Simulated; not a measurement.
```yaml
crystal:
  periodic: [false, false, false]
  atoms:
    - {symbol: C, position_ang: [-0.729503, -0.775399, 2.244037]}
    - {symbol: O, position_ang: [-0.379499, -0.120984, 1.031194]}
    - {symbol: C, position_ang: [0.139654, -0.917237, 0.081703]}
    - {symbol: O, position_ang: [0.302212, -2.099812, 0.232685]}
    - {symbol: C, position_ang: [0.481822, -0.179270, -1.150120]}
    - {symbol: C, position_ang: [-0.366193, 0.981973, -1.605264]}
    - {symbol: C, position_ang: [0.995453, 1.236791, -1.074417]}
    - {symbol: H, position_ang: [-1.125245, -0.000679, 2.897404]}
    - {symbol: H, position_ang: [0.146088, -1.244249, 2.695296]}
    - {symbol: H, position_ang: [-1.482980, -1.543461, 2.063653]}
    - {symbol: H, position_ang: [0.899037, -0.825449, -1.910136]}
    - {symbol: H, position_ang: [-1.208540, 1.244852, -0.979767]}
    - {symbol: H, position_ang: [-0.534492, 1.068122, -2.670948]}
    - {symbol: H, position_ang: [1.078624, 1.672864, -0.088098]}
    - {symbol: H, position_ang: [1.783576, 1.501926, -1.767232]}
basis:
  gaussian: {orbitals: def2-TZVPD}
hamiltonian: {xc: {name: RPBE}}
scf: {lower_state_search: full}
```

```sh
$ dft run in.yaml --threads 2 --pin off --events-out ev --progress --plain --max-ram 22528MiB --backend cuda --devices 0, --max-vram 18GiB
```

Shortened log:

```
Functional definition: RPBE
1646 factors; their error is unknown
mean field evaluation 1: about -9396.9192 eV, gradient 8.6e1 eV
mean field evaluation 2: about -9367.2736 eV, gradient 1.4e2 eV
mean field evaluation 4: about -9412.1517 eV, gradient 2.1e1 eV
mean field evaluation 8: about -9412.9415 eV, gradient 1.9e-1 eV
mean field evaluation 16: about -9412.8736 eV, gradient 7.0e-4 eV
mean field -9412.87361665 eV, -345.9167251368 hartree, gradient 5.3e-5 eV, S^2 0.000000; 0 other end points of the search recorded, 0 dependent functions left out
reference -9412.87367644 eV, -345.9167273341 hartree; 27, 27 occupied and 310, 310 virtual orbitals, 1646 factors
Total energy: -9412.87367644 eV, -345.9167273341 hartree
```

It took 2 s on 2 threads of an AMD EPYC 7R13 on a shared host and a share of an NVIDIA H100 80 GB, with 0.89 GiB of host memory at the peak.
